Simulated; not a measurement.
Cost and result up the ladder for RhCl tetraphenylporphyrin (C₄₄H₂₈ClN₄Rh) (78 atoms). The state is a singlet with charge 0. Geometry: PBE-D4/def2-SVP.

Cartesian coordinates in Å:
```
C -7.485 -1.345 1.626
C -6.580 -2.416 1.572
C -5.228 -2.182 1.280
C -4.766 -0.873 1.038
C -5.680 0.198 1.094
C -7.032 -0.037 1.387
C -3.324 -0.626 0.726
C -2.454 -0.384 1.800
C -2.866 -0.354 3.187
C -1.748 -0.079 3.929
C -0.649 0.059 2.998
N -1.096 -0.149 1.707
C 0.670 0.354 3.376
C 0.955 0.533 4.834
C 1.323 -0.573 5.627
C 1.588 -0.409 6.995
C 1.489 0.861 7.584
C 1.123 1.967 6.800
C 0.857 1.805 5.432
C 1.742 0.483 2.479
C 3.101 0.781 2.876
C 3.848 0.838 1.729
C 2.947 0.576 0.628
N 1.672 0.342 1.106
C 3.338 0.557 -0.720
C 4.777 0.820 -1.033
C 5.229 2.133 -1.274
C 6.579 2.375 -1.569
C 7.492 1.310 -1.625
C 7.048 -0.001 -1.386
C 5.698 -0.244 -1.092
C 2.471 0.298 -1.793
C 2.882 0.273 -3.180
C 1.764 -0.002 -3.922
C 0.666 -0.147 -2.991
N 1.121 0.020 -1.696
C -0.656 -0.424 -3.370
C -0.944 -0.584 -4.830
C -1.316 0.527 -5.612
C -1.585 0.373 -6.981
C -1.484 -0.892 -7.582
C -1.113 -2.004 -6.808
C -0.844 -1.851 -5.440
C -1.725 -0.571 -2.472
C -3.085 -0.863 -2.870
C -3.832 -0.920 -1.723
C -2.930 -0.663 -0.621
N -1.647 -0.472 -1.096
H -8.546 -1.529 1.856
H -6.929 -3.444 1.759
H -4.515 -3.019 1.236
H -5.320 1.221 0.905
H -7.738 0.807 1.428
H -3.890 -0.526 3.535
H -1.658 0.022 5.015
H 1.400 -1.567 5.160
H 1.874 -1.280 7.604
H 1.697 0.990 8.657
H 1.043 2.965 7.258
H 0.570 2.668 4.812
H 3.429 0.924 3.911
H 4.919 1.038 1.622
H 4.509 2.965 -1.228
H 6.922 3.405 -1.755
H 8.551 1.501 -1.856
H 7.758 -0.841 -1.429
H 5.346 -1.270 -0.904
H 3.906 0.446 -3.528
H 1.674 -0.103 -5.009
H -1.393 1.516 -5.136
H -1.875 1.247 -7.582
H -1.695 -1.012 -8.655
H -1.032 -2.998 -7.274
H -0.553 -2.719 -4.829
H -3.412 -1.008 -3.905
H -4.903 -1.121 -1.616
Rh -0.007 0.036 -0.003
Cl -0.440 2.269 -0.174
```

The program on 4 threads of AMD EPYC 7R13 on a shared host and a share (37 GiB) of an NVIDIA H100 80GB HBM3. Times are rough, and most runs start from the orbitals of an earlier one. r2SCAN0-D4/def2-SVP serves as the yardstick here, not as an exact answer. Differences are given only for rows in sets of like size (and for xTB, whose basis is part of the method), since another set adds its own error. Binding counts from free atoms at the same level (C triplet, N quartet, H doublet, Rh quartet, Cl doublet; other spins of the atoms weren't run), without zero-point energy or a counterpoise term.

In the def2 sets Rh takes a core potential; there is no spin–orbit coupling. Single mean-field runs in def2-SVP, def2-mTZVP are fitted with def2-universal-jkfit.

```tsv
level	functions	wall time	binding energy per atom (eV)	difference from r2SCAN0-D4/def2-SVP (eV)
r2SCAN0-D4/def2-SVP	861	17 s	5.40	0.00
PBE0-D4/def2-SVP	861	19 s	5.59	0.18
r2SCAN-D4/def2-SVP (with forces)	861	20 s	5.51	0.11
B97M-V/def2-SVP	861	21 s	5.50	0.10
r2SCAN-D4/def2-mTZVP	1051	22 s	5.38	–
PBE-D4/def2-SVP (with forces)	861	25 s	5.74	0.33
```
